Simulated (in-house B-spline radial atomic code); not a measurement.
Orbital energies and mean radii along the 27-electron series, configuration [Ar] 3d9. The effective charge is n√(-2ε), a non-relativistic measure. Computed with a B-spline radial code for spherical atoms: Dirac-Hartree-Fock, average of the configuration, finite nuclei.

For ions that NIST doesn't list, the configuration is carried over from the isoelectronic series.

```csv
ion,Z,energy of 2s1/2 (Eh),mean radius of 2s1/2 (bohr),energy of 3d3/2 (Eh),mean radius of 3d3/2 (bohr),effective charge of 2s1/2
Sg79+,106,-1434.08,0.044553,-414.4,0.10793,107.11
Bh80+,107,-1474.39,0.043796,-424.59,0.10661,108.61
Hs81+,108,-1515.76,0.043047,-434.92,0.10531,110.12
Mt82+,109,?,?,?,?,?
Ds83+,110,?,?,?,?,?
Rg84+,111,-1646.35,0.040859,-466.72,0.10159,114.76
Cn85+,112,-1692.26,0.040146,-477.59,0.10039,116.35
```

Task: Fill in the row of Mt82+.

Result: energy of 2s1/2 (Eh): -1558.12; mean radius of 2s1/2 (bohr): 0.04231; energy of 3d3/2 (Eh): -445.38; mean radius of 3d3/2 (bohr): 0.10405; effective charge of 2s1/2: 111.65.

Task: Fill in the row of Ds83+.

Result: energy of 2s1/2 (Eh): -1601.62; mean radius of 2s1/2 (bohr): 0.041581; energy of 3d3/2 (Eh): -455.98; mean radius of 3d3/2 (bohr): 0.1028; effective charge of 2s1/2: 113.19.

Task: How does the screening of 2s1/2 change?

Result: Z less the effective charge goes from -1.11 at Z = 106 to -4.35 at Z = 112.

Time and hardware: 7 timed runs behind this needed 0.42 to 0.59 s of wall time each (median 0.49 s), on one thread (processor not recorded).
